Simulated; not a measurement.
Values are calculated unless marked as measured or tabulated.
Question: Lr V, 99 electrons, occupied as [Rn] 5f13. Code: a radial shooting solver on a logarithmic mesh with Libxc functionals. Model: scalar-relativistic Kohn-Sham, PBE, spin-polarised, spherical densities, finite nucleus; open shells are filled with parallel spins first (spin-orbit coupling, left out, can overturn this in heavy ions); Fermi nuclear charge, rms radius 5.95 fm (estimated from 0.836 A^(1/3) + 0.57 fm). Some entries of the table are withheld. Estimate them.

| orbital | occ. | eigenvalue (hartree) | r(max) (bohr) |
|---|---|---|---|
| 1s down | 1 | -5651.771 | 0.006493 |
| 1s up | 1 | -5651.771 | 0.006493 |
| 2s up | 1 | -1107.208 | 0.04015 |
| 2s down | 1 | -1107.208 | 0.04015 |
| 2p up | 3 | -877.3868 | 0.03566 |
| 2p down | 3 | -877.3865 | 0.03566 |
| 3s up | 1 | -290.4817 | 0.1147 |
| 3s down | 1 | -290.4753 | 0.1147 |
| 3p up | 3 | -228.2543 | 0.1206 |
| 3p down | 3 | -228.2474 | 0.1206 |
| 3d up | 5 | -183.4810 | 0.09921 |
| 3d down | 5 | -183.4755 | 0.09921 |
| 4s up | 1 | -79.86350 | 0.2543 |
| 4s down | 1 | -79.85949 | 0.2543 |
| 4p up | 3 | -59.63816 | 0.2777 |
| 4p down | 3 | -59.63490 | 0.2777 |
| 4d up | 5 | -42.57155 | 0.2801 |
| 4d down | 5 | -42.56784 | 0.2801 |
| 4f up | 7 | -25.65234 | 0.2385 |
| 4f down | 7 | -25.64633 | 0.2385 |
| 5s up | 1 | -19.94257 | 0.5143 |
| 5s down | 1 | -19.92457 | 0.5142 |
| 5p up | 3 | -13.39560 | 0.5788 |
| 5p down | 3 | -13.37307 | 0.5786 |
| 5d up | 5 | -7.45883 | 0.6425 |
| 5d down | 5 | -7.43371 | 0.6423 |
| 6s up | 1 | (1) | 1.065 |
| 6s down | 1 | (2) | 1.066 |
| 6p up | 3 | -2.59893 | 1.293 |
| 6p down | 3 | -2.58560 | 1.295 |
| 5f up | 7 | -2.03868 | (3) |
| 5f down | 6 | -2.01493 | (4) |

Answer: 
(1) 6s up eigenvalue (hartree): -4.16927
(2) 6s down eigenvalue (hartree): -4.14960
(3) 5f up r(max) (bohr): 0.7576
(4) 5f down r(max) (bohr): 0.7576

Time and hardware: the run behind this took 0.4 s on one thread (processor not recorded).
